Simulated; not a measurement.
The numbers below are computed, except where a source is named.
The einsteinium ion Es3+, configuration [Hg] 5f10 6p5 7s1 (not the ground configuration).

Code: a radial shooting solver on a logarithmic mesh with Libxc functionals. Model: Dirac Kohn-Sham, LDA (Slater exchange, VWN5 correlation), spin-unpolarised, spherical densities, point nucleus; open shells fill j = l - 1/2 first.

Energy parts (hartree):
part                       energy
total                 -33987.9521
kinetic                43728.0167
electron-nucleus      -89604.5564
Hartree                12421.2473
exchange-correlation    -532.6597

Orbitals (lengths in bohr, moments of r in powers of bohr; r(max) is where P^2 peaks):
| orbital | occ. | eigenvalue (hartree) | r(max) | small-component weight |
|---|---|---|---|---|
| 1s1/2 | 2 | -5104.702 | 0.007039 | 1.52e-01 |
| 2s1/2 | 2 | -981.9426 | 0.04318 | 3.64e-02 |
| 2p1/2 | 2 | -948.7769 | 0.03012 | 3.65e-02 |
| 2p3/2 | 4 | -744.7481 | 0.04003 | 2.98e-02 |
| 3s1/2 | 2 | -254.4051 | 0.1225 | 1.26e-02 |
| 3p1/2 | 2 | -239.3938 | 0.1129 | 1.26e-02 |
| 3p3/2 | 4 | -191.4781 | 0.1324 | 1.06e-02 |
| 3d3/2 | 4 | -168.5293 | 0.1011 | 1.05e-02 |
| 3d5/2 | 6 | -159.2618 | 0.1062 | 1.00e-02 |
| 4s1/2 | 2 | -68.36529 | 0.2717 | 4.71e-03 |
| 4p1/2 | 2 | -61.47796 | 0.2670 | 4.61e-03 |
| 4p3/2 | 4 | -48.52003 | 0.3041 | 3.84e-03 |
| 4d3/2 | 4 | -37.82252 | 0.2907 | 3.62e-03 |
| 4d5/2 | 6 | -35.51325 | 0.3010 | 3.45e-03 |
| 4f5/2 | 6 | -21.40289 | 0.2513 | 3.11e-03 |
| 4f7/2 | 8 | -20.76550 | 0.2557 | 3.03e-03 |
| 5s1/2 | 2 | -16.61980 | 0.5534 | 1.63e-03 |
| 5p1/2 | 2 | -13.80039 | 0.5653 | 1.53e-03 |
| 5p3/2 | 4 | -10.45203 | 0.6395 | 1.24e-03 |
| 5d3/2 | 4 | -6.37324 | 0.6781 | 1.02e-03 |
| 5d5/2 | 6 | -5.87705 | 0.7015 | 9.58e-04 |
| 6s1/2 | 2 | -3.34940 | 1.157 | 4.06e-04 |
| 6p1/2 | 2 | -2.49400 | 1.249 | 3.31e-04 |
| 6p3/2 | 3 | -1.93278 | 1.450 | 2.42e-04 |
| 5f5/2 | 6 | -1.43336 | 0.8351 | 5.24e-04 |
| 5f7/2 | 4 | -1.36218 | 0.8522 | 4.99e-04 |
| 6d3/2 | 0 | -0.99366 | 1.870 | 1.26e-04 |
| 7s1/2 | 1 | -0.97015 | 2.667 | 8.31e-05 |
| 6d5/2 | 0 | -0.94826 | 1.954 | 1.16e-04 |
| 7p1/2 | 0 | -0.76297 | 3.047 | 6.55e-05 |
| 7p3/2 | 0 | -0.66322 | 3.475 | 5.49e-05 |
| 6f5/2 | 0 | -0.37797 | 3.902 | 3.31e-05 |
| 6f7/2 | 0 | -0.37494 | 3.950 | 3.34e-05 |

The highest occupied level is 7s1/2 at -26.399 eV. The configuration is held as typed, so some empty levels lie below it. The density falls to 0.001 e/bohr^3 at r = 3.97 bohr.

Run time: the run behind this took 0.29 s of wall time on one thread (processor not recorded).
